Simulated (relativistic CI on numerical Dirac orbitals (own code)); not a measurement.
## Electric-dipole transitions in Og⁵⁸⁺

These numbers are calculated, not measured: Dirac-Coulomb-Breit CI, KLI orbitals optimised for each configuration, model QED, unscaled Slater integrals (own radial code, finite nucleus).

Configuration list (outside the closed core [Kr]): 4d¹⁰4f¹⁴, 4d¹⁰4f¹³5s, 4d¹⁰4f¹²5s², 4d¹⁰4f¹³5p, 4d¹⁰4f¹²5s5p, 4d⁹4f¹⁴5s, 4d⁹4f¹³5s², 4d¹⁰4f¹³5d, 4d¹⁰4f¹²5s5d, 4d¹⁰4f¹²5p², 4d⁹4f¹³5s5p, 4d⁹4f¹⁴5p, 4d¹⁰4f¹³5f, 4d¹⁰4f¹²5p5d, 4d⁸4f¹⁴5s², 4d¹⁰4f¹³6s. Levels of other configurations are missing.

```tsv
λ vac (nm)	Lower	Upper	A (s⁻¹)	gf	Branching (%)
1.7631	4d¹⁰4f¹³5s ³F°3 [5]	4d⁹4f¹⁴5s ³D2 [92]	9.87e+12	2.30e+00	92.0
2.0450	4d¹⁰4f¹³5p ³D3 [6]	4d¹⁰4f¹³5d ³P°2 [89]	1.67e+13	5.25e+00	99.0
2.0457	4d¹⁰4f¹³5p ³D3 [6]	4d¹⁰4f¹³5d ³F°3 [87]	7.79e+12	3.42e+00	56.0
2.0493	4d¹⁰4f¹³5p ³G4 [7]	4d¹⁰4f¹³5d ³F°3 [87]	6.00e+12	2.65e+00	43.1
2.0528	4d¹⁰4f¹³5p ³D3 [6]	4d¹⁰4f¹³5d ³G°4 [86]	4.44e+12	2.53e+00	41.2
2.0564	4d¹⁰4f¹³5p ³G4 [7]	4d¹⁰4f¹³5d ³G°4 [86]	6.23e+12	3.56e+00	57.8
2.0679	4d¹⁰4f¹³5p ³G3 [8]	4d¹⁰4f¹³5d ³H°4 [96]	1.06e+13	6.12e+00	99.1
2.0696	4d¹⁰4f¹³5p ³G4 [7]	4d¹⁰4f¹³5d ³H°5 [85]	1.06e+13	7.49e+00	99.1
2.0770	4d¹⁰4f¹²5s² ³F4 [11]	4d⁹4f¹³5s² ³D°3 [200]	9.05e+12	4.10e+00	80.4
2.1200	4d¹⁰4f¹³5s ³F°4 [2]	4d⁹4f¹⁴5s ³D3 [29]	5.79e+12	2.73e+00	83.8
2.1539	4d¹⁰4f¹²5s² ³F4 [11]	4d⁹4f¹³5s² ³F°4 [161]	5.30e+12	3.32e+00	99.5
2.1644	4d¹⁰4f¹²5s² ³H6 [10]	4d⁹4f¹³5s² ³H°6 [154]	4.12e+12	3.76e+00	99.6
2.2739	4d¹⁰4f¹²5s² ¹D2 [12]	4d¹⁰4f¹²5s5p ¹F°3 [146]	9.06e+12	4.92e+00	88.7
2.2740	4d¹⁰4f¹²5s² ³F3 [16]	4d¹⁰4f¹²5s5p ³G°4 [199]	8.59e+12	5.99e+00	84.0
2.2764	4d¹⁰4f¹²5s² ³F4 [11]	4d¹⁰4f¹²5s5p ³G°5 [140]	9.30e+12	7.95e+00	92.8
2.2774	4d¹⁰4f¹²5s² ³H5 [14]	4d¹⁰4f¹²5s5p ³H°5 [190]	6.25e+12	5.35e+00	71.1
2.2796	4d¹⁰4f¹²5s² ³H6 [10]	4d¹⁰4f¹²5s5p ³H°6 [138]	7.80e+12	7.90e+00	99.9
2.2814	4d¹⁰4f¹²5s² ¹G4 [15]	4d¹⁰4f¹²5s5p ³F°4 [195]	6.61e+12	4.64e+00	84.6
2.2825	4d¹⁰4f¹²5s² ³H5 [14]	4d¹⁰4f¹²5s5p ³I°6 [188]	1.01e+13	1.03e+01	99.6
2.2839	4d¹⁰4f¹²5s² ¹G4 [15]	4d¹⁰4f¹²5s5p ³G°5 [194]	7.45e+12	6.41e+00	80.1
2.2846	4d¹⁰4f¹²5s² ³H6 [10]	4d¹⁰4f¹²5s5p ³I°7 [135]	1.01e+13	1.19e+01	100.0
2.2951	4d¹⁰4f¹³5s ³F°4 [2]	4d¹⁰4f¹³5p ³F4 [23]	4.45e+12	3.16e+00	59.0
2.2976	4d¹⁰4f¹³5s ³F°3 [5]	4d¹⁰4f¹³5p ³F3 [40]	4.28e+12	2.37e+00	51.6
2.3015	4d¹⁰4f¹³5s ¹F°3 [3]	4d¹⁰4f¹³5p ³F4 [23]	3.09e+12	2.21e+00	41.0
2.3059	4d¹⁰4f¹²5s² ³H6 [10]	4d¹⁰4f¹²5s5p ³G°5 [130]	4.40e+12	3.85e+00	86.0
2.3164	4d¹⁰4f¹³5s ³F°4 [2]	4d¹⁰4f¹³5p ³G5 [21]	7.37e+12	6.52e+00	100.0
2.3168	4d¹⁰4f¹³5s ³F°3 [5]	4d¹⁰4f¹³5p ³G4 [31]	7.37e+12	5.34e+00	99.9
2.3173	4d¹⁰4f¹³5s ¹F°3 [3]	4d¹⁰4f¹³5p ¹F3 [22]	5.16e+12	2.91e+00	84.4
2.3302	4d¹⁰4f¹³5s ¹F°3 [3]	4d¹⁰4f¹³5p ¹D2 [20]	4.91e+12	2.00e+00	99.9
4.8339	4d¹⁰4f¹³5p ³G5 [21]	4d¹⁰4f¹³5d ³H°6 [103]	1.37e+12	6.24e+00	99.5
```

Terms are leading LS components. Brackets give the number of a level in order of energy, since labels repeat. The list gives strong lines, with weight on those to low levels, without lines whose two gauges differ by over a factor of 2.5, among the lowest 200 of 1500 levels, so that lines to higher ones, which can be the strongest, are missing. Levels whose partners in the same complex of configurations lie outside the list can be far off, and so can their lines. Rates are taken at the computed energies, electric ones in the length gauge.

At this charge energies of transitions that change n are usually good to better than 1 %, and those within a shell (Δn = 0) to a few per cent.

LS names give the leading component of a level, which can be under half, so a name can repeat, a term be missing and a line seem to break the LS rules.

Cost: the run behind this took 2.1 s on one thread (processor not recorded).
